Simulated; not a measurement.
The input (input.yaml):

```yaml
crystal:
  periodic: [false, false, false]
  atoms:
    - { symbol: Ge, position_ang: [0.0, 0.0, 0.0] }
    - { symbol: O, position_ang: [0.0, 0.0, 2.12] }
    - { symbol: H, position_ang: [-0.9095, -0.2814, 2.4571] }
    - { symbol: H, position_ang: [1.4616, 0.0, -0.5162] }
    - { symbol: O, position_ang: [-0.8337, 1.4443, -0.5894] }
    - { symbol: H, position_ang: [-1.7915, 1.2136, -0.8118] }
    - { symbol: H, position_ang: [-0.73, -1.2648, -0.5162] }
    - { symbol: O, position_ang: [0.776, 1.8046, 0.6527] }
    - { symbol: Si, position_ang: [2.0979, 1.9714, 1.676] }
    - { symbol: H, position_ang: [2.7283, 0.6695, 1.8739] }
    - { symbol: H, position_ang: [3.0617, 2.8926, 1.0809] }
    - { symbol: H, position_ang: [1.6542, 2.4973, 2.9637] }
    - { symbol: H, position_ang: [0.4908, 1.1413, 1.7535] }
basis:
  gaussian: { orbitals: def2-SVP }
hamiltonian:
  xc: pbe
relax:
  f_tol: 0.15
  max_steps: 25
  restrain:
    - { distance: [0, 7], at: 1.77, k: 30.0 }
    - { distance: [12, 1], at: 1.01, k: 30.0 }
    - { distance: [0, 1], at: 2.97, k: 30.0 }
    - { distance: [12, 7], at: 2.21, k: 30.0 }
```

Launched with:

```bash
$ dft run input.yaml --threads 4 --pin off --max-ram 5120MiB --backend cpu --events-out ev --progress --plain --runs-dir out
```

Hardware: 4 threads of Arm Neoverse V1, on a shared host.

Problem. Roughly how long does this run take, and how much memory?

Solution. 37 s, with a peak of 0.17 GiB, for 25 ionic steps.
